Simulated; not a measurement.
Reactions of ClFS2W, SMILES `[F][W](=[S])(=[S])[Cl]`.

Calculated with an electronic-structure code (gas phase, PBE0-D4/def2-TZVP geometries, no zero-point term in ΔE). CCSD(T)/CBS is the MP2 limit (def2-TZVPP, def2-QZVPP) plus CCSD(T) − MP2 in def2-TZVPP, frozen cores. This one scheme is used for every species. def2 core potentials past Kr. For Sn, W outer-core shells are correlated without core-valence functions, which leaves a few kJ/mol of doubt a bond. One conformer a species, not always the lowest.

Q: Order these by ΔE at CCSD(T)/CBS, lowest first. (An estimate is asked.)
A. `[F][W](=[S])(=[S])[Cl]` + H₂O → `[OH][W]([F])(=[S])=[S]` + HCl
B. `[F][W](=[S])(=[S])[Cl]` + `[OH][SnH]([OH])[Cl]` → `[OH][W]([F])(=[S])=[S]` + `[OH][SnH]([Cl])[Cl]`
C. `[F][W](=[S])(=[S])[Cl]` + CH₃OH → `C[O][W]([F])(=[S])=[S]` + HCl
D. `[F][W](=[S])(=[S])[Cl]` + `N[SiH2]C[SiH](N)F` → `[F][W]([F])(=[S])=[S]` + `N[SiH2]C[SiH](N)Cl`
E. `[F][W](=[S])(=[S])[Cl]` + HCl → `[S]=[W](=[S])([Cl])[Cl]` + H–F
F. `[F][W](=[S])(=[S])[Cl]` + `CC=C(C)C` → `[CH3][W]([F])(=[S])=[S]` + `CC(C)=CCl`

A: B (-0.39 eV), E (-0.19 eV), C (+0.06 eV), A (+0.28 eV), D (+0.57 eV), F (+1.41 eV).

Largest T1 diagnostic: 0.022, for `[CH3][W]([F])(=[S])=[S]`.

Wall times of runs on species here: CCSD(T)/def2-TZVPP single point (16 runs), 0.25 s to 13 min each. They ran on 2 to 8 threads of various AMD EPYC, Arm Neoverse and Intel Xeon processors (where recorded), plus one NVIDIA H100 GPU for 3 of the runs. Some shared hosts and GPUs; development build.
